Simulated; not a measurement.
Values are calculated unless marked as measured or tabulated.
Initial-state core-level shifts of the bohrium ion Bh+ when its valence configuration changes from [Rn] 5f14 6d4 7s2. Level of theory: scalar-relativistic Kohn-Sham, PBE, spin-polarised, spherical densities, point nucleus; open shells are filled with parallel spins first (spin-orbit coupling, left out, can overturn this in heavy ions) (a radial shooting solver on a logarithmic mesh with Libxc functionals). Shifts are changes of the shell-averaged eigenvalues in eV (positive: less bound).

| valence | 2p | 3s | 5s | 5d |
|---|---|---|---|---|
| 5f13 6d4 7s2 7p1 | -11.778 | -12.361 | -11.737 | -10.949 |
| 5f14 6d5 7s1 | +1.980 | +1.956 | +1.933 | +1.944 |
| 5f12 6d6 7s2 | -15.761 | -17.033 | -15.727 | -14.070 |
| 5f14 6d4 7p2 | -3.760 | -3.769 | -3.779 | -3.767 |
| 5f13 6d6 7s1 | -5.857 | -6.494 | -5.925 | -5.124 |
| 5f14 6d4.5 7s1.5 | +0.992 | +0.979 | +0.967 | +0.973 |
| 5f14 6d6 | +3.293 | +3.250 | +3.223 | +3.256 |
| 5f13 6d4.5 7s1.5 7p1 | -10.625 | -11.227 | -10.624 | -9.833 |
| 5f12 6d5 7s2 7p1 | -19.727 | -20.975 | -19.634 | -17.975 |

Time and hardware: 10 timed runs behind this took 0.51 to 0.53 s of wall time each (median 0.52 s), on one thread (processor not recorded).
